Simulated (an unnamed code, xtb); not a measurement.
# CHF2OSi: 5 structures ranked

5 gas-phase structures of CHF2OSi, found in a search over its isomers (lower ones may exist). Each was relaxed with GFN2-xTB; where two conformers were screened, the lower at r2SCAN-D4/def2-SVP is listed:

A. `O=C[Si](F)F`, a doublet
B. `F[CH]O[Si]F`, a doublet
C. `O=[C][SiH](F)F`, a doublet
D. `F[Si]1(F)[CH]O1`, a doublet
E. `O=[Si](F)[CH]F`, a doublet

**Question.** Make a reasoned guess at their ranking by r2SCAN-D4/def2-SVP single-point energy.

**Answer.** Calculated order at r2SCAN-D4/def2-SVP: C (0.0), A (12.1), D (14.3), B (36.0), E (37.9) kcal/mol.

Energies above the lowest of each column, in kcal/mol; the last columns are at B3LYP/6-31G* geometries and were run for some of them only (a dash: not run or not comparable):

```
structure  GFN2-xTB  HF/STO-3G  r2SCAN-D4/def2-SVP  B3LYP/6-31G*  CCSD(T)/def2-SVP + ΔMP2/def2-TZVPP
        C       0.0        0.0                 0.0           0.0                                 0.0
        A      14.0        5.1                12.1          10.4                                13.5
        D      21.7       22.8                14.3          16.6                                   –
        B      25.6        0.8                36.0             –                                   –
        E       9.7       36.4                37.9             –                                   –
```

Every level run on C puts it lowest or level with the lowest. Flexible structures stand in one conformer each, not always the lowest. Frequencies (B3LYP/6-31G*) were run for A, C alone. Open shells are spin-unrestricted, some with notable spin contamination. ΔMP2 is the change of the MP2 energy from the smaller to the larger basis.

Over these structures GFN2-xTB departs from r2SCAN-D4/def2-SVP by 10.7 kcal/mol on average once a common shift is removed. The r2SCAN-D4/def2-SVP energy: about 3.9 s on a shared host (unnamed code, xtb 6.7.1 (Pople sets with spherical d functions)).

Hardware for the timed runs behind this: one thread of Arm Neoverse V1. The machines were shared, and the unnamed code was a development build.
